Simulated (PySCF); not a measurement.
## ECD: SMILES F[C@@H]1[SiH2]C[C@H]1S[SiH3], C₃H₉FSSi₂

Molfile (atoms numbered from 1):
```
C3H9FSSi2
     RDKit          3D

 16 16  0  0  0  0  0  0  0  0999 V2000
   -0.1660    1.6402    1.1116 F   0  0  0  0  0  0  0  0  0  0  0  0
   -0.6689    0.8732    0.0763 C   0  0  2  0  0  0  0  0  0  0  0  0
   -2.4157    0.0648    0.2568 Si  0  0  0  0  0  4  0  0  0  0  0  0
   -1.2696   -1.3601   -0.3034 C   0  0  0  0  0  0  0  0  0  0  0  0
   -0.0251   -0.5128    0.0021 C   0  0  1  0  0  0  0  0  0  0  0  0
    1.2995   -0.6906   -1.2477 S   0  0  0  0  0  0  0  0  0  0  0  0
    2.8357    0.4993   -0.3462 Si  0  0  0  0  0  4  0  0  0  0  0  0
   -0.5070    1.4528   -0.8366 H   0  0  0  0  0  0  0  0  0  0  0  0
   -2.8611   -0.0008    1.6441 H   0  0  0  0  0  0  0  0  0  0  0  0
   -3.4314    0.5461   -0.6716 H   0  0  0  0  0  0  0  0  0  0  0  0
   -1.3305   -1.5709   -1.3699 H   0  0  0  0  0  0  0  0  0  0  0  0
   -1.2856   -2.3119    0.2207 H   0  0  0  0  0  0  0  0  0  0  0  0
    0.4033   -0.7665    0.9723 H   0  0  0  0  0  0  0  0  0  0  0  0
    3.9898    0.2106   -1.1784 H   0  0  0  0  0  0  0  0  0  0  0  0
    2.9763    0.0328    1.0279 H   0  0  0  0  0  0  0  0  0  0  0  0
    2.4488    1.9028   -0.3932 H   0  0  0  0  0  0  0  0  0  0  0  0
  1  2  1  0
  2  3  1  0
  3  4  1  0
  4  5  1  0
  5  6  1  0
  6  7  1  0
  5  2  1  0
  2  8  1  6
  3  9  1  0
  3 10  1  0
  4 11  1  0
  4 12  1  0
  5 13  1  1
  7 14  1  0
  7 15  1  0
  7 16  1  0
M  END
```

The calculation used PySCF 2.14.0, TDDFT B3LYP/def2-SVPD circular dichroism and optical rotation, one conformer, gas phase. Geometry: GFN2-xTB.

The molecule is flexible and this is one conformer; a measurement averages over conformers. States above about 6.6 eV (minus the energy of the highest occupied orbital) lie near or above the ionisation threshold and depend on the basis.

Question: What are the CIP labels of the stereocentres?

Answer: C2 R, C5 R.

Question: List the lowest 12 singlet excitations with oscillator and rotatory strengths.

Answer: Rotatory strengths R in 10⁻⁴⁰ esu² cm², velocity form and length form (origin at the centre of mass); f in length form.
| state | E (eV) | λ (nm) | f | R (velocity) | R (length) | main |
| --- | --- | --- | --- | --- | --- | --- |
| 1 | 5.28 | 235 | 0.002 | -4.9 | -4.7 | HOMO→LUMO+1 0.85, HOMO→LUMO 0.08 |
| 2 | 5.37 | 231 | 0.022 | +36.9 | +36.2 | HOMO→LUMO 0.84, HOMO→LUMO+1 0.10 |
| 3 | 5.65 | 219 | 0.026 | -25.6 | -25.3 | HOMO→LUMO+2 0.92 |
| 4 | 6.06 | 205 | 0.006 | -22.5 | -21.3 | HOMO→LUMO+3 0.95 |
| 5 | 6.24 | 199 | 0.006 | +18.7 | +19.9 | HOMO→LUMO+4 0.95 |
| 6 | 6.58 | 189 | 0.004 | -7.8 | -7.8 | HOMO−1→LUMO 0.54, HOMO→LUMO+5 0.31 |
| 7 | 6.68 | 186 | 0.031 | -28.7 | -30.0 | HOMO→LUMO+5 0.43, HOMO−1→LUMO 0.32 |
| 8 | 6.72 | 184 | 0.009 | -25.0 | -23.9 | HOMO→LUMO+6 0.46, HOMO→LUMO+7 0.23 |
| 9 | 6.75 | 184 | 0.002 | +6.9 | +7.3 | HOMO→LUMO+7 0.66, HOMO→LUMO+8 0.10 |
| 10 | 6.81 | 182 | 0.023 | -14.6 | -14.2 | HOMO−1→LUMO+1 0.54, HOMO→LUMO+6 0.23 |
| 11 | 6.89 | 180 | 0.010 | +6.2 | +6.4 | HOMO→LUMO+8 0.69 |
| 12 | 7.03 | 176 | 0.102 | +66.9 | +64.9 | HOMO−2→LUMO 0.54, HOMO−1→LUMO+2 0.09 |

Among the states computed, the strongest CD band (largest |R|) is state 12. The largest dissymmetry factor in size, g = 4R/(D+G), with D and G the electric and magnetic dipole strengths, is -0.035 for state 4 (velocity form, f = 0.006), among bands with |R| over 0.5. The mirror image has the same energies and oscillator strengths and all R with the opposite sign.

The PySCF run behind this (16 atoms in its input) needed 1.8 min (wall time) on one thread of Arm Neoverse V2, with a peak memory of 1 GiB. The host was shared, so the time is rough.
